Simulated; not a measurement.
Po4+, configuration [Hg]. Method: scalar-relativistic Kohn-Sham, TASK exchange with Perdew-Wang LDA correlation, spin-polarised, spherical densities, finite nucleus; meta-GGA in the generalised Kohn-Sham scheme; Fermi nuclear charge, rms radius 5.5628 fm; computed with a radial shooting solver on a logarithmic mesh with Libxc functionals.

Local quantities along the radius. ELF = 1/(1 + alpha^2) is the electron localisation function; alpha = (tau - tau_W)/tau_unif compares the Pauli kinetic energy density with that of the uniform gas (summed over spins); s = |grad rho|/(2 (3 pi^2)^(1/3) rho^(4/3)) is the reduced gradient; 4 pi r^2 rho is in e/bohr. tau is taken from the large components.

| r (bohr) | ELF | alpha | s | 4 pi r^2 rho |
|---|---|---|---|---|
| 0.001432 | 0.999 | 0.02537 | 0.7774 | 22.83 |
| 0.001925 | 0.999 | 0.02963 | 0.6998 | 33.53 |
| 0.002568 | 0.999 | 0.03622 | 0.6502 | 47.37 |
| 0.003425 | 0.998 | 0.04711 | 0.6234 | 64.52 |
| 0.004605 | 0.996 | 0.06699 | 0.6183 | 84.29 |
| 0.006142 | 0.989 | 0.1042 | 0.6349 | 102.5 |
| 0.008258 | 0.967 | 0.1854 | 0.6731 | 115.4 |
| 0.01101 | 0.881 | 0.3667 | 0.7199 | 117.8 |
| 0.01481 | 0.623 | 0.7784 | 0.7281 | 110.7 |
| 0.01975 | 0.363 | 1.324 | 0.5942 | 104.5 |
| 0.02634 | 0.381 | 1.273 | 0.3590 | 114.2 |
| 0.03541 | 0.627 | 0.7711 | 0.2831 | 142.2 |
| 0.04723 | 0.742 | 0.5894 | 0.3732 | 160.5 |
| 0.06351 | 0.572 | 0.8650 | 0.4760 | 144.6 |
| 0.0847 | 0.349 | 1.365 | 0.3473 | 125.8 |
| 0.113 | 0.558 | 0.8904 | 0.2086 | 142.9 |
| 0.1519 | 0.705 | 0.6461 | 0.3661 | 144.5 |
| 0.2026 | 0.384 | 1.266 | 0.4702 | 99.20 |
| 0.2724 | 0.421 | 1.172 | 0.1610 | 91.54 |
| 0.3633 | 0.715 | 0.6318 | 0.2848 | 101.5 |
| 0.4845 | 0.549 | 0.9066 | 0.5360 | 63.86 |
| 0.6514 | 0.320 | 1.459 | 0.4499 | 33.06 |
| 0.8688 | 0.624 | 0.7761 | 0.3774 | 26.41 |
| 1.168 | 0.619 | 0.7844 | 0.6084 | 16.50 |
| 1.558 | 0.444 | 1.120 | 0.9026 | 7.165 |
| 2.095 | 0.367 | 1.313 | 1.491 | 2.244 |
| 2.794 | 0.269 | 1.648 | 3.253 | 0.4228 |
| 3.726 | 0.075 | 3.514 | 9.638 | 0.03297 |
| 5.01 | 0.005 | 13.69 | 45.02 | 0.0006653 |

On this mesh the ELF has minima near r = 0.023, 0.085, 0.23, 0.65 bohr, which separate the shells, and maxima near 0.047 (0.74), 0.15 (0.71), 0.36 (0.71), 1.0 (0.67).

Self-consistent cycle (total energy in hartree, residual of the potential): 1: -22140.90892, 2e+01; 2: -22172.58503, 1e+01; 3: -22182.21264, 2e+00; 4: -22182.59708, 1e+00; 5: -22182.72758, 4e-02; 6: -22182.74170, 1e-02; 7: -22182.74168, 8e-03; 8: -22182.74165, 1e-03; 9: -22182.74163, 1e-03; 10: -22182.74162, 2e-03; 11: -22182.74162, 5e-05; 12: -22182.74162, 5e-05; 13: -22182.74162, 2e-05; 14: -22182.74162, 1e-06.

The run behind this needed 0.29 s on one thread of Arm Neoverse V2. The host was shared, so the time is rough.
